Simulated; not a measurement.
Values are calculated unless marked as measured or tabulated.
Species: Pu. Configuration: [Rn] 5f6 7s2. Level of theory: scalar-relativistic Kohn-Sham, BLYP, spin-polarised, spherical densities, finite nucleus; open shells are filled with parallel spins first (spin-orbit coupling, left out, can overturn this in heavy ions); Fermi nuclear charge, rms radius 5.8948 fm (a radial shooting solver on a logarithmic mesh with Libxc functionals).

Normalised radial functions P(r) = r R(r), r in bohr:

```
   r/bohr * 6p down, o 7s down, + 5f up (the largest magnitude, 0.897, reaches the edge; | marks zero, & curves that meet)
  0.00315                             &o
 0.003697                             +&
 0.004339                             +&
 0.005091                             +&
 0.006023                             +&
 0.007068                             +&
 0.008294                             +o*
 0.009733                             +o*
  0.01142                             +o *
   0.0134                             &  *
  0.01586                             &   *
  0.01861                            o+   *
  0.02184                            o+   *
  0.02562                            o+    *
  0.03007                           o +    *
  0.03557                           o +   *
  0.04174                           o |+ *
  0.04899                            o|+*
  0.05749                             &+
  0.06746                           * |o+
  0.07917                         *   | o+
  0.09365                       *     | o +
   0.1099                      *      | o   +
    0.129                        *    | o     +
   0.1513                           * o         +
   0.1776                            o| *         +
   0.2084                          o  |     *      +
   0.2465                          o  |        *   +
   0.2893                           o |       *  +
   0.3395                             o   *   +
   0.3984                           * | &
   0.4676                    *   +    |   o
   0.5531                *+           |    o
   0.6491          +      *           |  o
   0.7617     +                 *    o|
   0.8939  +                     o    |  *
    1.049  +                   o      |            *
    1.231    +                 o      |                     *
    1.456       +                o    |                         *
    1.709          +                  o                         *
    2.005              +              |    o                *
    2.353                  +          |         o      *
    2.762                     +       |           * o
    3.241                       +     |      *        o
    3.834                         +   |   *           o
    4.499                          +  | *            o
    5.279                           + |*          o
    6.195                            +*        o
     7.27                            +*     o
    8.532                             &  o
    10.09                             & o
    11.84                             &o
     13.9                             &
```

6p down: eigenvalue -20.648 eV, 4 radial nodes at r = 0.0578, 0.164, 0.377, 0.851 bohr, <r> = 1.81 bohr, 90 % of the charge inside 2.63 bohr. 7s down: eigenvalue -3.506 eV, 6 radial nodes at r = 0.0148, 0.0611, 0.157, 0.343, 0.728, 1.71 bohr, <r> = 4.24 bohr, 90 % of the charge inside 6.29 bohr. 5f up: eigenvalue -2.645 eV, 1 radial node at r = 0.419 bohr, <r> = 1.41 bohr, 90 % of the charge inside 2.33 bohr.

Timing: the calculation behind this took 0.28 s of wall time on one thread (processor not recorded).
